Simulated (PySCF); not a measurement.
Electron correlation in Po (polonium, neutral)

Starting occupation: [Xe] 4f14 5d10 6s2 6p4, 6p1/2 with m_j = +1/2, 6p3/2 with m_j = -1/2, +1/2, +3/2. All numbers are calculated (PySCF 2.14, X2C-1e with screened-nucleus spin-orbit coupling, Gaussian nucleus, in x2c-SVPall-2c with one added diffuse shell each of s, p type (8s12p7d2f, 93 functions)). Frozen: [Kr] 4d10 4f14; 24 electrons correlated; the 22 highest virtual spinors left out.

MP2 pair energies summed by pair of shells (mhartree):

| pair | energy | share (%) |
| --- | --- | --- |
| 5d-5d | -189.06 | 47.9 |
| 5d-6s | -47.21 | 12.0 |
| 5d-6p | -45.53 | 11.5 |
| 5d-5p | -25.75 | 6.5 |
| 6p-6p | -24.79 | 6.3 |
| 6p-6s | -22.01 | 5.6 |
| 5p-5p | -16.89 | 4.3 |
| 5d-5s | -6.25 | 1.6 |
| 6s-6s | -4.82 | 1.2 |
| 5p-6p | -4.68 | 1.2 |
| 5p-6s | -3.27 | 0.8 |
| 5p-5s | -2.59 | 0.7 |
| 5s-5s | -0.94 | 0.2 |
| 5s-6s | -0.44 | 0.1 |
| 5s-6p | -0.26 | 0.1 |

Total MP2 correlation energy: -394.48 mhartree.

The GHF reference relaxed away from the jj start to a determinant that is no pure jj level (⟨S²⟩ = 1.88, ⟨J²⟩ = 6.02); the energies belong to that determinant.

This basis was not built for core-valence correlation, so the inner-shell part is incomplete.

The PySCF run behind this took 0.34 s of wall time on one thread of Intel Xeon Platinum 8581C. The host was shared, so the time is rough. Work shared with other runs, such as the integrals, isn't counted.
